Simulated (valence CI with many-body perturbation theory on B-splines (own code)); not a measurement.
# Bk LXXXV: electric-dipole lines

Computed by relativistic CI+MBPT: three valence electrons over a frozen Dirac-Fock core [Ne], a basis of 11 s, 11 p, 10 d, 8 f, 5 g, 2 h functions for each j, with the one-electron correlation potential Σ1, the two-electron term Σ2, the three-electron term Σ3, Breit, model QED; selected CI, second order for the rest, scaled by the run's own slope (own B-spline code, finite nucleus).

No measured spectrum was set against this ion. As an estimate, large intervals hold to a few tenths of a per cent, small ones and those within an open d or f shell to about a per cent.

Lines 151 to 200 of 585 in falling wavelength, among levels below 6636.4 eV, chosen from the strongest by gf and those to the six lowest levels. Wavelengths and rates use the calculated energies. Electric multipoles are in the length gauge, E1 and E2 with the static RPA response of the core. Weak lines are less certain than strong ones. Lines between different terms over intervals too small for the method are left out, as are lines whose strength nearly cancels. The highest levels of a list are the least certain.

Levels are named by their leading jj configuration (3d3/2^4 stands for four electrons in 3d with j = 3/2), which in mixed levels can hold well under half, so a name can repeat and another be missing. Letters in brackets count levels of one name in rising energy.

| λ vac (Å) | Upper | Lower | A (s⁻¹) | S (a.u.) with core polarisation | S without |
| --- | --- | --- | --- | --- | --- |
| 20.61 | (3p3/2^2 3d5/2) J=5/2 [b] | (3p3/2^3) J=3/2 | 2.27e+12 | 5.88e-02 | 5.93e-02 |
| 20.61 | (3d3/2 3d5/2^2) J=3/2 [a] | (3p3/2 3d3/2 3d5/2) J=5/2 [b] | 5.58e+11 | 9.65e-03 | 9.74e-03 |
| 20.60 | (3p3/2 3d3/2 3d5/2) J=3/2 [b] | (3p3/2^2 3d3/2) J=1/2 | 1.08e+12 | 1.86e-02 | 1.88e-02 |
| 20.59 | (3d3/2 3d5/2^2) J=3/2 [a] | (3p3/2 3d3/2 3d5/2) J=3/2 [a] | 9.22e+11 | 1.59e-02 | 1.60e-02 |
| 20.59 | (3s 3d3/2 3d5/2) J=5/2 [a] | (3s 3p3/2 3d3/2) J=3/2 [a] | 9.47e+11 | 2.45e-02 | 2.47e-02 |
| 20.56 | (3s 3d5/2^2) J=5/2 | (3s 3p3/2 3d5/2) J=3/2 [a] | 3.27e+11 | 8.41e-03 | 8.48e-03 |
| 20.56 | (3p1/2 3d3/2 3d5/2) J=5/2 [a] | (3p1/2 3p3/2 3d3/2) J=5/2 [a] | 4.14e+11 | 1.06e-02 | 1.07e-02 |
| 20.55 | (3s^2 3d5/2) J=5/2 | (3s^2 3p3/2) J=3/2 | 1.22e+12 | 3.13e-02 | 3.16e-02 |
| 20.55 | (3p1/2^2 3d5/2) J=5/2 | (3p1/2^2 3p3/2) J=3/2 | 6.52e+11 | 1.68e-02 | 1.69e-02 |
| 20.55 | (3d3/2 3d5/2^2) J=7/2 [a] | (3p3/2 3d3/2 3d5/2) J=7/2 [a] | 6.54e+11 | 2.24e-02 | 2.26e-02 |
| 20.53 | (3d3/2 3d5/2^2) J=3/2 [b] | (3p3/2 3d3/2 3d5/2) J=5/2 [d] | 1.35e+12 | 2.31e-02 | 2.33e-02 |
| 20.52 | (3s 3p1/2 3d5/2) J=7/2 | (3s 3p1/2 3p3/2) J=5/2 | 9.61e+11 | 3.28e-02 | 3.31e-02 |
| 20.52 | (3p1/2 3d3/2 3d5/2) J=5/2 [b] | (3p1/2 3p3/2 3d3/2) J=3/2 [b] | 4.60e+11 | 1.18e-02 | 1.19e-02 |
| 20.50 | (3p3/2 3d5/2^2) J=3/2 [b] | (3p3/2^2 3d5/2) J=3/2 | 2.21e+12 | 3.75e-02 | 3.79e-02 |
| 20.49 | (3d3/2 3d5/2^2) J=11/2 | (3p3/2 3d3/2 3d5/2) J=11/2 | 5.18e+11 | 2.64e-02 | 2.66e-02 |
| 20.47 | (3p1/2 3p3/2 3d5/2) J=5/2 [b] | (3p1/2 3p3/2^2) J=3/2 | 1.54e+12 | 3.92e-02 | 3.95e-02 |
| 20.47 | (3s 3p3/2 3d5/2) J=7/2 [a] | (3s 3p3/2^2) J=5/2 | 1.36e+12 | 4.60e-02 | 4.64e-02 |
| 20.45 | (3d3/2 3d5/2^2) J=1/2 | (3p3/2 3d3/2 3d5/2) J=1/2 [a] | 9.12e+11 | 7.70e-03 | 7.77e-03 |
| 20.44 | (3d3/2 3d5/2^2) J=1/2 | (3p3/2 3d3/2 3d5/2) J=3/2 [a] | 8.09e+11 | 6.81e-03 | 6.88e-03 |
| 20.43 | (3d3/2 3d5/2^2) J=5/2 [a] | (3p3/2 3d3/2 3d5/2) J=5/2 [a] | 3.44e+11 | 8.67e-03 | 8.75e-03 |
| 20.40 | (3p1/2 3d3/2 3d5/2) J=7/2 [b] | (3p1/2 3p3/2 3d3/2) J=5/2 [b] | 8.85e+11 | 2.97e-02 | 2.99e-02 |
| 20.39 | (3s 3p3/2 3d5/2) J=3/2 [b] | (3s 3p3/2^2) J=1/2 | 9.59e+11 | 1.60e-02 | 1.62e-02 |
| 20.38 | (3p3/2 3d3/2 3d5/2) J=5/2 [c] | (3p3/2^2 3d3/2) J=3/2 [a] | 7.59e+11 | 1.90e-02 | 1.92e-02 |
| 20.37 | (3s 3p1/2 3d5/2) J=5/2 [a] | (3s 3p1/2 3p3/2) J=3/2 [a] | 1.12e+12 | 2.80e-02 | 2.83e-02 |
| 20.32 | (3s 3d5/2^2) J=5/2 | (3s 3p3/2 3d5/2) J=7/2 [a] | 2.68e+11 | 6.67e-03 | 6.73e-03 |
| 20.32 | (3p1/2 3d3/2 3d5/2) J=3/2 [b] | (3p1/2 3p3/2 3d3/2) J=1/2 [b] | 6.32e+11 | 1.05e-02 | 1.06e-02 |
| 20.29 | (3d3/2 3d5/2^2) J=3/2 [b] | (3p3/2 3d3/2 3d5/2) J=3/2 [c] | 4.34e+11 | 7.16e-03 | 7.23e-03 |
| 20.28 | (3p1/2 3p3/2 3d5/2) J=7/2 [b] | (3s 3p3/2 3d3/2) J=5/2 [a] | 1.29e+12 | 4.26e-02 | 4.30e-02 |
| 20.27 | (3d3/2 3d5/2^2) J=7/2 [b] | (3p3/2 3d3/2 3d5/2) J=7/2 [b] | 9.43e+11 | 3.10e-02 | 3.13e-02 |
| 20.26 | (3p1/2 3d5/2^2) J=1/2 | (3p1/2 3p3/2 3d5/2) J=3/2 [b] | 1.51e+12 | 1.24e-02 | 1.25e-02 |
| 20.21 | (3p1/2 3d5/2^2) J=7/2 | (3p1/2 3p3/2 3d5/2) J=7/2 [a] | 4.78e+11 | 1.56e-02 | 1.57e-02 |
| 20.18 | (3p3/2 3d3/2 3d5/2) J=3/2 [b] | (3p3/2^2 3d3/2) J=3/2 [a] | 6.80e+11 | 1.10e-02 | 1.11e-02 |
| 20.17 | (3s 3d3/2 3d5/2) J=3/2 [a] | (3s 3p3/2 3d3/2) J=1/2 [a] | 6.37e+11 | 1.03e-02 | 1.04e-02 |
| 20.16 | (3p1/2 3d5/2^2) J=3/2 | (3p1/2 3p3/2 3d5/2) J=3/2 [a] | 1.14e+12 | 1.85e-02 | 1.87e-02 |
| 20.15 | (3p1/2 3d5/2^2) J=9/2 | (3p1/2 3p3/2 3d5/2) J=9/2 | 4.64e+11 | 1.87e-02 | 1.89e-02 |
| 20.12 | (3s 3d5/2^2) J=1/2 | (3s 3p3/2 3d5/2) J=1/2 | 8.26e+11 | 6.64e-03 | 6.70e-03 |
| 20.12 | (3p1/2 3d5/2^2) J=5/2 | (3p1/2 3p3/2 3d5/2) J=5/2 [a] | 1.14e+12 | 2.75e-02 | 2.77e-02 |
| 20.07 | (3d3/2 3d5/2^2) J=9/2 | (3p3/2 3d3/2 3d5/2) J=9/2 [a] | 5.63e+11 | 2.25e-02 | 2.27e-02 |
| 20.04 | (3s 3p1/2 3d5/2) J=5/2 [b] | (3s 3p1/2 3p3/2) J=5/2 | 2.31e+11 | 5.50e-03 | 5.56e-03 |
| 20.01 | (3d5/2^3) J=9/2 | (3p3/2 3d5/2^2) J=11/2 | 1.62e+11 | 6.41e-03 | 6.47e-03 |
| 19.98 | (3s 3d5/2^2) J=5/2 | (3s 3p3/2 3d5/2) J=5/2 [a] | 1.51e+12 | 3.57e-02 | 3.60e-02 |
| 19.94 | (3d3/2 3d5/2^2) J=5/2 [b] | (3p3/2 3d3/2 3d5/2) J=5/2 [b] | 4.93e+11 | 1.16e-02 | 1.17e-02 |
| 19.92 | (3s 3d3/2 3d5/2) J=9/2 | (3s 3p3/2 3d3/2) J=7/2 | 1.15e+12 | 4.47e-02 | 4.51e-02 |
| 19.91 | (3s 3d5/2^2) J=3/2 | (3s 3p3/2 3d5/2) J=3/2 [a] | 8.70e+11 | 1.36e-02 | 1.37e-02 |
| 19.91 | (3s 3p1/2 3d5/2) J=3/2 | (3s 3p1/2 3p3/2) J=5/2 | 3.32e+10 | 5.17e-04 | 5.22e-04 |
| 19.80 | (3d5/2^3) J=3/2 | (3p3/2 3d5/2^2) J=5/2 [a] | 1.01e+12 | 1.55e-02 | 1.57e-02 |
| 19.70 | (3s 3d5/2^2) J=9/2 | (3s 3p3/2 3d5/2) J=9/2 | 6.72e+11 | 2.54e-02 | 2.56e-02 |
| 19.63 | (3s 3d3/2 3d5/2) J=7/2 [b] | (3s 3p3/2 3d3/2) J=7/2 | 2.05e+11 | 6.11e-03 | 6.17e-03 |
| 19.51 | (3s 3p3/2 3d5/2) J=7/2 [b] | (3s 3p3/2^2) J=5/2 | 6.32e+11 | 1.85e-02 | 1.87e-02 |
| 19.47 | (3p3/2 3d5/2^2) J=7/2 [b] | (3p3/2^2 3d5/2) J=7/2 | 8.38e+11 | 2.44e-02 | 2.46e-02 |

Timing: the calculation behind this took 51 s of wall time on one thread of Intel Xeon Platinum 8559C (Emerald Rapids). The host was shared with other jobs, which can slow a run.
